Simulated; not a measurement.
All-electron atom: the iridium ion Ir56+ in [Ne] 3s2 3p5 3d3 4s1 (not the ground configuration). Method: Dirac Kohn-Sham, exchange-only LDA, spin-unpolarised, spherical densities, point nucleus; open shells fill j = l - 1/2 first; computed with a radial shooting solver on a logarithmic mesh with Libxc functionals.

Radial electron density D(r) = 4 pi r^2 rho(r):

| r (bohr) | D(r) (e/bohr) |
|---|---|
| 0.001663 | 19.86 |
| 0.001875 | 23.44 |
| 0.002114 | 27.55 |
| 0.002384 | 32.22 |
| 0.002666 | 37.12 |
| 0.003006 | 42.95 |
| 0.003389 | 49.37 |
| 0.003791 | 55.85 |
| 0.004274 | 63.22 |
| 0.004819 | 70.90 |
| 0.00539 | 78.17 |
| 0.006078 | 85.82 |
| 0.006853 | 93.03 |
| 0.007665 | 99.02 |
| 0.008642 | 104.3 |
| 0.009744 | 108.1 |
| 0.0109 | 110.0 |
| 0.01229 | 110.2 |
| 0.01385 | 108.7 |
| 0.0155 | 105.8 |
| 0.01747 | 102.1 |
| 0.0197 | 98.44 |
| 0.02204 | 96.15 |
| 0.02484 | 95.92 |
| 0.02801 | 98.73 |
| 0.03158 | 104.7 |
| 0.03533 | 112.6 |
| 0.03983 | 121.8 |
| 0.04491 | 129.4 |
| 0.05023 | 132.8 |
| 0.05664 | 130.5 |
| 0.06386 | 121.5 |
| 0.07142 | 108.3 |
| 0.08053 | 92.12 |
| 0.0908 | 78.10 |
| 0.1016 | 70.07 |
| 0.1145 | 67.91 |
| 0.1291 | 70.35 |
| 0.1444 | 72.82 |
| 0.1628 | 71.24 |
| 0.1836 | 63.05 |
| 0.2053 | 50.51 |
| 0.2315 | 35.42 |
| 0.261 | 22.51 |
| 0.292 | 14.17 |
| 0.3292 | 8.837 |
| 0.3712 | 5.691 |
| 0.4185 | 3.499 |
| 0.4681 | 1.953 |
| 0.5278 | 0.8518 |
| 0.595 | 0.2874 |
| 0.6656 | 0.08017 |
| 0.7504 | 0.01493 |
| 0.8461 | 0.001944 |
| 0.9464 | 0.0002025 |

D(r) has 3 maxima, at r = 0.0117, 0.0510, 0.149 bohr, and minima at 0.0237, 0.113 bohr, inside which lie 2.06, 11.08 electrons.

The calculation behind this took 0.11 s of wall time on one thread (processor not recorded).
